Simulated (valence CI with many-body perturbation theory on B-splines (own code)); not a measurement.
E1 transitions of Mt XXIX

Calculated by relativistic CI+MBPT: three valence electrons over a frozen Dirac-Fock core [Xe] 4f14 5d10, a basis of 7 s, 7 p, 7 d, 7 f, 4 g, 2 h functions for each j, with the one-electron correlation potential Σ1, the two-electron term Σ2, the three-electron term Σ3, Breit, model QED; selected CI, second order for the rest, scaled by the run's own slope (own B-spline code, finite nucleus).

The last digits are not significant, and no measured levels were compared; by estimate large intervals hold to a few tenths of a per cent, small ones and those within an open d or f shell to about a per cent. Excitations out of the core, of the other parity, are not computed and may begin above about 150 eV (a cautious bound); beyond it only levels of the ground parity were kept, without lifetimes. The start configuration was taken from a lighter ion of the sequence.

Lines 101 to 150 of 563 in falling wavelength, among levels below 1208700 cm⁻¹, chosen from the strongest by gf and those to the six lowest levels. Wavelengths and rates use the calculated energies. Electric multipoles are in the length gauge, E1 and E2 with the static RPA response of the core. Weak lines are less certain than strong ones. Lines between different terms over intervals too small for the method are left out, as are lines whose strength nearly cancels. The highest levels of a list are the least certain.

Levels are named by their leading jj configuration (3d3/2^4 stands for four electrons in 3d with j = 3/2), which in mixed levels can hold well under half, so a name can repeat and another be missing. Letters in brackets count levels of one name in rising energy.

```csv
λ vac (nm),Upper,Lower,A (s⁻¹),S (a.u.) with core polarisation,S without
26.48,(5f7/2^2 6p1/2) J=7/2,(5f7/2^2 6s) J=9/2,1.23e+10,9.00e-01,1.33e+00
26.46,(5f5/2 5f7/2 6p1/2) J=5/2 [a],(5f5/2 5f7/2 6s) J=7/2 [a],7.78e+09,4.27e-01,6.31e-01
26.46,(5f7/2^2 6p1/2) J=3/2,(5f7/2^2 6s) J=5/2,1.36e+10,4.98e-01,7.36e-01
26.44,(5f5/2^2 6p1/2) J=7/2,(5f5/2^2 6s) J=9/2,1.14e+10,8.33e-01,1.23e+00
26.41,(5f5/2 6p1/2 6p3/2) J=5/2 [a],(5f5/2 6s 6p3/2) J=3/2 [a],2.01e+09,1.10e-01,1.63e-01
26.40,(5f5/2 5f7/2 6p1/2) J=5/2 [b],(5f5/2 5f7/2 6s) J=5/2 [b],6.90e+09,3.76e-01,5.55e-01
26.40,(5f5/2 5f7/2 6p1/2) J=5/2 [b],(5f5/2 5f7/2 6s) J=3/2 [a],5.10e+09,2.78e-01,4.10e-01
26.36,(6s 6p1/2^2) J=1/2,(6s^2 6p1/2) J=1/2,1.28e+10,2.32e-01,3.48e-01
26.34,(5f5/2 5f7/2 6p1/2) J=7/2 [b],(5f5/2 5f7/2 6s) J=5/2 [a],3.88e+09,2.80e-01,4.13e-01
26.32,(5f7/2 6p1/2 6p3/2) J=5/2 [a],(5f7/2 6s 6p3/2) J=5/2 [a],3.49e+09,1.88e-01,2.82e-01
26.26,(5f5/2 5f7/2 6p1/2) J=7/2 [b],(5f5/2 5f7/2 6s) J=9/2 [b],3.86e+09,2.76e-01,4.08e-01
26.23,(5f7/2 6s 6p1/2) J=5/2,(5f5/2 5f7/2^2) J=7/2 [b],7.70e+08,4.12e-02,6.13e-02
26.23,(5f7/2^2 6p1/2) J=1/2,(5f7/2^2 6s) J=1/2,1.59e+10,2.84e-01,4.19e-01
26.23,(5f7/2^2 6p1/2) J=5/2,(5f7/2^2 6s) J=5/2,7.44e+09,3.98e-01,5.86e-01
26.23,(5f5/2 5f7/2 6p1/2) J=3/2 [b],(5f5/2 5f7/2 6s) J=3/2 [b],6.62e+09,2.36e-01,3.48e-01
26.21,(5f5/2 5f7/2 6p1/2) J=11/2 [b],(5f5/2 5f7/2 6s) J=13/2,1.13e+10,1.21e+00,1.78e+00
26.15,(5f7/2 6s 6p1/2) J=7/2 [b],(5f5/2 5f7/2^2) J=7/2 [b],7.41e+08,5.23e-02,7.82e-02
26.13,(5f5/2 6p1/2 6p3/2) J=3/2 [a],(5f5/2 6s 6p3/2) J=1/2,3.02e+09,1.06e-01,1.59e-01
26.12,(5f5/2^2 6p1/2) J=3/2,(5f5/2^2 6s) J=3/2,3.14e+09,1.10e-01,1.63e-01
26.06,(5f7/2^2 6p1/2) J=9/2,(5f7/2^2 6s) J=9/2,6.86e+09,5.99e-01,8.84e-01
26.05,(5f7/2^2 6p1/2) J=13/2,(5f7/2^2 6s) J=13/2,7.02e+09,8.58e-01,1.27e+00
26.05,(5f5/2 5f7/2 6p1/2) J=9/2 [b],(5f5/2 5f7/2 6s) J=7/2 [a],2.33e+09,2.03e-01,3.00e-01
25.97,(5f5/2 6p1/2 6p3/2) J=7/2 [a],(5f5/2 6s 6p3/2) J=5/2 [a],4.11e+09,2.84e-01,4.24e-01
25.93,(5f5/2 6p1/2 6p3/2) J=5/2 [a],(5f5/2 6s 6p3/2) J=5/2 [a],5.68e+09,2.93e-01,4.38e-01
25.89,(5f7/2 6p1/2 6p3/2) J=7/2 [b],(5f7/2 6s 6p3/2) J=5/2 [a],5.48e+09,3.75e-01,5.58e-01
25.86,(5f5/2 6p1/2 6p3/2) J=7/2 [a],(5f5/2 6s 6p3/2) J=7/2 [a],7.15e+09,4.88e-01,7.28e-01
25.83,(5f5/2 6p1/2 6p3/2) J=5/2 [a],(5f5/2 6s 6p3/2) J=7/2 [a],6.66e+09,3.40e-01,5.07e-01
25.83,(5f5/2^2 6p1/2) J=7/2,(5f5/2^2 6s) J=7/2,5.02e+09,3.42e-01,5.05e-01
25.82,(5f5/2 5f7/2 6p1/2) J=3/2 [a],(5f5/2 5f7/2 6s) J=5/2 [a],1.21e+09,4.10e-02,6.04e-02
25.76,(5f5/2^2 6p1/2) J=5/2,(5f5/2^2 6s) J=7/2,2.38e+07,1.21e-03,1.85e-03
25.76,(5f5/2 6p1/2^2) J=5/2,(5f5/2 6s 6p1/2) J=5/2 [b],1.23e+10,6.21e-01,9.24e-01
25.73,(5f5/2 5f7/2 6p1/2) J=7/2 [b],(5f5/2 5f7/2 6s) J=7/2 [a],5.63e+08,3.79e-02,5.59e-02
25.72,(5f7/2 6p1/2 6p3/2) J=3/2,(5f7/2 6s 6p3/2) J=3/2,3.90e+09,1.31e-01,1.95e-01
25.71,(5f7/2 6p1/2 6p3/2) J=7/2 [a],(5f7/2 6s 6p3/2) J=7/2 [a],3.93e+09,2.64e-01,3.94e-01
25.71,(5f5/2 6p1/2 6p3/2) J=3/2 [a],(5f5/2 6s 6p3/2) J=3/2 [a],5.35e+09,1.79e-01,2.68e-01
25.70,(5f7/2 6p1/2 6p3/2) J=7/2 [a],(5f7/2 6s 6p3/2) J=9/2 [a],9.67e+09,6.49e-01,9.69e-01
25.69,(5f5/2 5f7/2 6p1/2) J=9/2 [b],(5f5/2 5f7/2 6s) J=11/2 [a],3.86e+09,3.23e-01,4.77e-01
25.67,(5f5/2 6p1/2^2) J=5/2,(5f5/2 6s 6p1/2) J=3/2,7.92e+09,3.97e-01,5.88e-01
25.66,(5f7/2 6p1/2 6p3/2) J=5/2 [b],(5f7/2 6s 6p3/2) J=3/2,8.15e+09,4.08e-01,6.07e-01
25.66,(5f5/2 6p1/2 6p3/2) J=9/2,(5f5/2 6s 6p3/2) J=9/2,7.67e+09,6.39e-01,9.51e-01
25.59,(5f5/2 5f7/2 6p1/2) J=7/2 [b],(5f5/2 5f7/2 6s) J=9/2 [a],2.96e+09,1.96e-01,2.90e-01
25.55,(5f7/2 6p1/2 6p3/2) J=5/2 [a],(5f7/2 6s 6p3/2) J=7/2 [a],9.60e+09,4.74e-01,7.08e-01
25.55,(5f7/2 6p1/2^2) J=7/2,(5f7/2 6s 6p1/2) J=7/2 [b],1.30e+10,8.54e-01,1.27e+00
25.53,(5f7/2 6p1/2 6p3/2) J=9/2 [a],(5f7/2 6s 6p3/2) J=9/2 [a],2.49e+09,2.04e-01,3.05e-01
25.50,(5f5/2 5f7/2 6p1/2) J=3/2 [b],(5f5/2 5f7/2 6s) J=5/2 [b],1.80e+09,5.90e-02,8.71e-02
25.49,(5f5/2 5f7/2 6p1/2) J=3/2 [b],(5f5/2 5f7/2 6s) J=3/2 [a],2.24e+09,7.31e-02,1.08e-01
25.47,(5f7/2 6p1/2 6p3/2) J=9/2 [a],(5f7/2 6s 6p3/2) J=11/2,1.09e+10,8.90e-01,1.33e+00
25.47,(5f7/2 6p1/2^2) J=7/2,(5f7/2 6s 6p1/2) J=5/2,8.61e+09,5.62e-01,8.32e-01
25.32,(5f5/2 6p1/2 6p3/2) J=5/2 [b],(5f5/2 6s 6p3/2) J=3/2 [a],4.24e+09,2.04e-01,3.03e-01
25.27,(5f5/2 6p1/2^2) J=5/2,(5f5/2 6s 6p1/2) J=7/2,1.70e+10,8.14e-01,1.21e+00
```

Run time: the run behind this took 81 s (wall time) on one thread of Intel Xeon at 2.3 GHz. The host was shared with other jobs, which can slow a run.
